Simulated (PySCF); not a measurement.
Compound: C5H14OSi2.
SMILES with atom numbers: `[CH2:1]=[CH:2][CH2:3][Si:4]([CH3:5])([CH3:6])[O:7][SiH3:8]` (hydrogens: H9, H10 on C1; H11 on C2; H12, H13 on C3; H14, H15, H16 on C5; H17, H18, H19 on C6; H20, H21, H22 on Si8)

The same species was optimised twice, with GFN2-xTB and with PBE0-D3(BJ)/def2-SVP (PySCF), and the same property calculations (PySCF, gas phase) were run on both structures.

| coordinate | GFN2-xTB | PBE0-D3(BJ)/def2-SVP | change |
| --- | --- | --- | --- |
| Si4–O7 (Å) | 1.629 | 1.666 | +0.037 |
| Si4–C6 (Å) | 1.900 | 1.869 | -0.031 |
| Si4–C5 (Å) | 1.903 | 1.871 | -0.032 |
| O7–Si8 (Å) | 1.621 | 1.651 | +0.030 |
| C3–Si4 (Å) | 1.922 | 1.894 | -0.028 |
| C1=C2 (Å) | 1.322 | 1.337 | +0.015 |
| C2–C3 (Å) | 1.485 | 1.491 | +0.006 |
| Si4–O7–Si8 (°) | 158.0 | 149.9 | -8.1 |
| C1–C2–C3 (°) | 124.6 | 125.8 | +1.2 |
| C2–C3–Si4 (°) | 111.0 | 112.0 | +1.0 |
| C6–Si4–O7 (°) | 107.1 | 107.8 | +0.7 |
| C5–Si4–O7 (°) | 107.9 | 108.4 | +0.5 |
| C3–Si4–O7 (°) | 108.9 | 108.5 | -0.4 |
| C3–Si4–C5 (°) | 110.8 | 110.5 | -0.3 |
| C5–Si4–C6 (°) | 111.7 | 111.5 | -0.2 |
| C1–C2–C3–Si4 (°) | -107 | -105 | +2 |
| C2–C3–Si4–C5 (°) | -75 | -57 | +18 |
| C3–Si4–O7–Si8 (°) | -18 | -30 | -12 |

Rotational constants: A = 1414, B = 1156, C = 829.1 MHz (GFN2-xTB) against A = 1414, B = 1165, C = 821.0 MHz (PBE0-D3(BJ)/def2-SVP). Point groups within 0.08 Å: C1 and C1.

On the GFN2-xTB structure: HOMO (eV) -6.97 [PBE0/pcSseg-1]; LUMO (eV) 0.34 [PBE0/pcSseg-1]; dipole (D) 0.67 [PBE0/pcSseg-1]; GIAO shielding of C1 (ppm) 65.7 [PBE0/pcSseg-1]; GIAO shielding of C2 (ppm) 43.1 [PBE0/pcSseg-1]; GIAO shielding of C3 (ppm) 155.5 [PBE0/pcSseg-1]; GIAO shielding of Si4 (ppm) 345.8 [PBE0/pcSseg-1]; GIAO shielding of C5/C6 (mean) (ppm) 185.6 [PBE0/pcSseg-1]; GIAO shielding of O7 (ppm) 305.4 [PBE0/pcSseg-1]; GIAO shielding of Si8 (ppm) 393.6 [PBE0/pcSseg-1].

Task: What do these properties become on the PBE0-D3(BJ)/def2-SVP structure?

Result: 
| property | level | on GFN2-xTB | on PBE0-D3(BJ)/def2-SVP | change |
| --- | --- | --- | --- | --- |
| HOMO (eV) | PBE0/pcSseg-1 | -6.97 | -6.99 | -0.02 |
| LUMO (eV) | PBE0/pcSseg-1 | 0.34 | 0.26 | -0.08 |
| dipole (D) | PBE0/pcSseg-1 | 0.67 | 1.19 | +0.52 |
| energy, GFN2-xTB geometry as zero (kcal/mol) | PBE0/pcSseg-1 | 0.0 | -3.5 | -3.5 |
| GIAO shielding of C1 (ppm) | PBE0/pcSseg-1 | 65.7 | 60.7 | -5.0 |
| GIAO shielding of C2 (ppm) | PBE0/pcSseg-1 | 43.1 | 41.5 | -1.6 |
| GIAO shielding of C3 (ppm) | PBE0/pcSseg-1 | 155.5 | 155.5 | 0.0 |
| GIAO shielding of Si4 (ppm) | PBE0/pcSseg-1 | 345.8 | 337.8 | -8.0 |
| GIAO shielding of C5/C6 (mean) (ppm) | PBE0/pcSseg-1 | 185.6 | 184.6 | -1.0 |
| GIAO shielding of O7 (ppm) | PBE0/pcSseg-1 | 305.4 | 304.3 | -1.1 |
| GIAO shielding of Si8 (ppm) | PBE0/pcSseg-1 | 393.6 | 394.5 | +0.9 |

The heavy atoms differ by 0.170 Å rms after alignment. Among bonds between heavy atoms Si4–O7 changes most (+0.037 Å). Changes are differences of the printed values. Neither structure is proved a minimum here.

The values belong to the conformer `[CH2:1]=[CH:2][CH2:3][Si:4]([CH3:5])([CH3:6])[O:7][SiH3:8]`: C1–C2–C3–Si4 -105°, C2–C3–Si4–C5 -57°, C3–Si4–O7–Si8 -30°.

Wall time of the runs with 22 atoms in the input: PBE0/pcSseg-1 NMR shielding (2 runs), 81 to 83 s each; PBE0-D3(BJ)/def2-SVP geometry optimisation, 6.8 min. They ran on one thread of Arm Neoverse N1. Each time covers all that its run computed. The hosts were shared, so the times are rough.
